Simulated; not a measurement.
Reactions of C₃H₈OSi, SMILES `CC(C)[Si]O`.

Gas-phase electronic energies from the program, PBE0-D4/def2-TZVP geometries. CCSD(T)/CBS is the MP2 limit (def2-TZVPP, def2-QZVPP) plus CCSD(T) − MP2 in def2-TZVPP, frozen cores. This one scheme is used for every species. DFT in def2-TZVPP. Elements past krypton have def2 core potentials. For Hf, Mo outer-core shells are correlated without core-valence functions, which leaves a few kJ/mol of doubt a bond. One conformer a species, not always the lowest.

| reaction | ωB97M-V (kcal/mol) | CCSD(T)/CBS(def2) (kcal/mol) |
| --- | --- | --- |
| `CC(C)[Si]O` + `CCB(O)O` → `CCB(O)OC` + `CC[Si]O` | 11.4 | 12.2 |
| `CC(C)[Si]O` + `O[SiH3]` → `O[Si]O[SiH3]` + `CCC` | -45.0 | -44.3 |
| `CC(C)[Si]O` + `CCC(C)CC` → `CCC(C)(C)CC` + `CC[Si]O` | -3.5 | -3.5 |
| `CC(C)[Si]O` + `C#CN` → `C#CNC` + `CC[Si]O` | 5.4 | 5.8 |
| `CC(C)[Si]O` + `BNC(C)C` → `BN(C(C)C)C(C)C` + `O[SiH]` | 12.8 | 12.1 |
| `CC(C)[Si]O` + `[NH2][Hf]([Cl])([Cl])[Cl]` → `CC(C)[NH][Hf]([Cl])([Cl])[Cl]` + `O[SiH]` | 10.8 | 9.8 |
| `CC(C)[Si]O` + `[O]=[Mo](=[O])([F])[F]` → `CC(C)[Si]F` + `[O]=[Mo](=[O])([OH])[F]` | -2.5 | -3.3 |

Largest T1 diagnostic: 0.025, for `[O]=[Mo](=[O])([OH])[F]`.

Wall-clock times of runs on species here: PBE0-D4/def2-TZVP vibrational analysis (15 runs), 6 s to 4.5 min each. They ran on 2 to 5 threads of various AMD EPYC, Arm Neoverse and Intel Xeon processors (where recorded), plus one NVIDIA H100 GPU for one of the runs. Some shared hosts and GPUs; development build.
